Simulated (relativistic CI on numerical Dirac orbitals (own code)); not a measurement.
# Inner-shell lines of At61+

Computed by Dirac-Coulomb-Breit CI, separate exchange-only KLI orbitals for each configuration, model QED, valence Slater integrals scaled by 0.9 (own radial code, finite nucleus).

Configuration list (outside the closed core 2s2 2p6 3s2 3p6): 1s²3d⁶, 1s3d⁶4p. Levels of other configurations are missing.

The table holds the strongest lines. The upper levels have an inner-shell vacancy. Auger decay, open to those above the ionisation limit, is not computed, and radiative decays to configurations outside the model are missing too. Absolute energies can be off by a few tenths of a per cent, and at this charge the scaling can make term splittings too narrow, so close lines can change order. LS names give the leading component, which can be well under half, for lower levels too. Brackets number the levels in order of energy.

| λ (Å) | Upper | Lower | A (s⁻¹) | gA (s⁻¹) |
| --- | --- | --- | --- | --- |
| 0.129227 | 1s3d⁶4p ³I°7 [51] | 1s²3d⁶ ³H6 [7] | 1.34e+15 | 2.01e+16 |
| 0.129217 | 1s3d⁶4p ³I°7 [117] | 1s²3d⁶ ¹I6 [21] | 1.34e+15 | 2.02e+16 |
| 0.129216 | 1s3d⁶4p ³H°6 [115] | 1s²3d⁶ ³H5 [20] | 1.21e+15 | 1.57e+16 |
| 0.129212 | 1s3d⁶4p ³G°5 [149] | 1s²3d⁶ ³F4 [27] | 1.34e+15 | 1.47e+16 |
| 0.129204 | 1s3d⁶4p ³G°5 [251] | 1s²3d⁶ ¹G4 [31] | 1.34e+15 | 1.47e+16 |
| 0.128899 | 1s3d⁶4p ³F°4 [95] | 1s²3d⁶ ³F4 [1] | 2.85e+15 | 2.57e+16 |
| 0.128899 | 1s3d⁶4p ³G°5 [96] | 1s²3d⁶ ³F4 [1] | 2.68e+15 | 2.95e+16 |
| 0.128899 | 1s3d⁶4p ³D°3 [104] | 1s²3d⁶ ³P2 [2] | 2.69e+15 | 1.89e+16 |
| 0.12889 | 1s3d⁶4p ³G°5 [190] | 1s²3d⁶ ³G5 [8] | 1.82e+15 | 2.00e+16 |
| 0.128889 | 1s3d⁶4p ³G°4 [234] | 1s²3d⁶ ³F3 [15] | 1.97e+15 | 1.77e+16 |
| 0.128889 | 1s3d⁶4p ⁵F°5 [175] | 1s²3d⁶ ⁵D4 [5] | 2.58e+15 | 2.84e+16 |
| 0.128889 | 1s3d⁶4p ³H°6 [194] | 1s²3d⁶ ³G5 [8] | 2.16e+15 | 2.81e+16 |
| 0.128889 | 1s3d⁶4p ³I°7 [192] | 1s²3d⁶ ³H6 [7] | 2.50e+15 | 3.75e+16 |
| 0.128888 | 1s3d⁶4p ³G°3 [212] | 1s²3d⁶ ³D3 [10] | 2.25e+15 | 1.57e+16 |
| 0.128888 | 1s3d⁶4p ³G°3 [210] | 1s²3d⁶ ³F2 [9] | 2.39e+15 | 1.67e+16 |
| 0.128887 | 1s3d⁶4p ¹H°5 [233] | 1s²3d⁶ ¹G4 [12] | 2.56e+15 | 2.82e+16 |
| 0.128886 | 1s3d⁶4p ³F°4 [213] | 1s²3d⁶ ³D3 [10] | 2.28e+15 | 2.06e+16 |
| 0.128885 | 1s3d⁶4p ³H°5 [291] | 1s²3d⁶ ¹I6 [21] | 1.39e+15 | 1.53e+16 |
| 0.128885 | 1s3d⁶4p ³H°6 [195] | 1s²3d⁶ ³H6 [7] | 1.75e+15 | 2.27e+16 |
| 0.128883 | 1s3d⁶4p ⁵D°3 [269] | 1s²3d⁶ ⁵D2 [16] | 2.53e+15 | 1.77e+16 |
| 0.128879 | 1s3d⁶4p ³H°6 [295] | 1s²3d⁶ ³H5 [20] | 2.18e+15 | 2.84e+16 |
| 0.128879 | 1s3d⁶4p ³G°5 [347] | 1s²3d⁶ ³F4 [27] | 2.72e+15 | 2.99e+16 |
| 0.128879 | 1s3d⁶4p ³G°4 [294] | 1s²3d⁶ ⁵D3 [19] | 1.78e+15 | 1.60e+16 |
| 0.128878 | 1s3d⁶4p ¹K°7 [303] | 1s²3d⁶ ¹I6 [21] | 2.53e+15 | 3.79e+16 |
| 0.128878 | 1s3d⁶4p ³G°5 [288] | 1s²3d⁶ ³H4 [18] | 1.86e+15 | 2.04e+16 |
| 0.128878 | 1s3d⁶4p ³F°3 [296] | 1s²3d⁶ ⁵D3 [19] | 2.42e+15 | 1.69e+16 |
| 0.128878 | 1s3d⁶4p ³G°5 [298] | 1s²3d⁶ ³H5 [20] | 1.61e+15 | 1.77e+16 |
| 0.128878 | 1s3d⁶4p ¹G°4 [326] | 1s²3d⁶ ¹G4 [24] | 2.21e+15 | 1.99e+16 |
| 0.128876 | 1s3d⁶4p ³H°5 [330] | 1s²3d⁶ ¹G4 [24] | 2.24e+15 | 2.46e+16 |
| 0.128875 | 1s3d⁶4p ³G°4 [324] | 1s²3d⁶ ³F3 [22] | 1.85e+15 | 1.66e+16 |
| 0.128875 | 1s3d⁶4p ³F°4 [349] | 1s²3d⁶ ³F4 [27] | 2.38e+15 | 2.15e+16 |
| 0.128875 | 1s3d⁶4p ¹F°3 [360] | 1s²3d⁶ ¹D2 [28] | 2.50e+15 | 1.75e+16 |
| 0.128874 | 1s3d⁶4p ¹I°6 [311] | 1s²3d⁶ ¹I6 [21] | 1.86e+15 | 2.41e+16 |
| 0.128869 | 1s3d⁶4p ³G°5 [375] | 1s²3d⁶ ¹G4 [31] | 1.79e+15 | 1.96e+16 |
| 0.128867 | 1s3d⁶4p ³G°4 [391] | 1s²3d⁶ ³F3 [33] | 2.34e+15 | 2.11e+16 |

Timing: the calculation behind this needed 0.74 s of wall time on one thread (processor not recorded).
